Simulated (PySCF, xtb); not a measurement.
dimethylsilyl(trimethyl)silane (C₅H₁₆Si₂), SMILES C[SiH](C)[Si](C)(C)C. The values are those of a single conformer.

Harmonic wavenumbers (cm⁻¹) from GFN2-xTB (xtb 6.7.1) at its own minimum, in rising order: 5, 80, 91, 106, 122, 124, 125, 130, 146, 150, 177, 193, 196, 213, 391, 597, 619, 649, 693, 719, 720, 742, 770, 782, 783, 792, 820, 826, 829, 842, 843, 859, 1370, 1370, 1372, 1374, 1375, 1486, 1490, 1491, 1492, 1493, 1494, 1495, 1495, 1499, 1500, 2101, 3026, 3027, 3030, 3032, 3033, 3034, 3034, 3036, 3037, 3037, 3039, 3041, 3042, 3042, 3044.

Question: What does PySCF with B3LYP-D3(BJ)/def2-SVP give at its own minimum? (Estimate from the structure and the level; the computed values follow.)

Answer: 26, 78, 92, 158, 162, 163, 169, 172, 173, 179, 199, 214, 230, 251, 403, 613, 614, 640, 658, 679, 688, 689, 697, 728, 757, 766, 841, 852, 853, 863, 898, 906, 1261, 1262, 1263, 1267, 1273, 1427, 1431, 1431, 1432, 1435, 1439, 1441, 1442, 1445, 1448, 2163, 3020, 3020, 3021, 3024, 3024, 3106, 3107, 3108, 3112, 3113, 3114, 3115, 3115, 3117, 3117. Paired by order, the mean absolute difference is 46 cm⁻¹ and the zero-point energies are 120.9 and 120.8 kcal/mol.
